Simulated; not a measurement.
The mendelevium ion Md2+ inside a hard spherical wall (all orbitals vanish at R), configuration held at [Rn] 5f13 and not refilled when levels cross. Method: scalar-relativistic Kohn-Sham, PBE, spin-polarised, spherical densities, point nucleus; open shells are filled with parallel spins first (spin-orbit coupling, left out, can overturn this in heavy ions); computed with a radial shooting solver on a logarithmic mesh with Libxc functionals. Eigenvalues in eV for spin up, with the zero of energy where the potential of the charges vanishes at infinity; a dash marks a level that is unbound or too diffuse for the functional's potential to be trusted. A positive occupied level is held by the wall or, in an anion where self-interaction has pushed it up, behind a barrier. The pressure on the wall is -dE/dV.

| R (bohr) | E (hartree) | kinetic (hartree) | e(5d) | e(6s) | e(6p) | e(5f) | e(7s, empty) | e(6d, empty) | pressure (GPa) |
|---|---|---|---|---|---|---|---|---|---|
| free | -35653.2907 | 44092.981 | -156.71 | -77.304 | -40.374 | -20.602 | -15.996 | -13.024 | 0 |
| 20 | -35653.2907 | 44092.981 | -156.71 | -77.304 | -40.374 | -20.602 | -15.996 | -13.024 | < 0.0001 |
| 15 | -35653.2907 | 44092.981 | -156.71 | -77.304 | -40.374 | -20.602 | -15.996 | -13.024 | < 0.0001 |
| 6 | -35653.2903 | 44092.986 | -156.68 | -77.280 | -40.354 | -20.576 | -15.610 | -12.815 | 0.0665 |
| 5 | -35653.2862 | 44093.026 | -156.52 | -77.149 | -40.239 | -20.430 | -14.382 | -12.210 | 1.01 |
| 4 | -35653.2393 | 44093.423 | -155.52 | -76.329 | -39.472 | -19.504 | -9.440 | -9.837 | 18.7 |
| 3.5 | -35653.1101 | 44094.378 | -153.74 | -74.899 | -38.017 | -17.856 | -2.497 | -6.506 | 87.3 |
| 2 | -35643.1030 | 44144.261 | -112.54 | -37.524 | 10.444 | 22.409 | 148.05 | 69.004 | 17600 |

Time and hardware: 8 timed runs behind this took 0.35 to 0.45 s of wall time each (median 0.42 s), on one thread (processor not recorded).
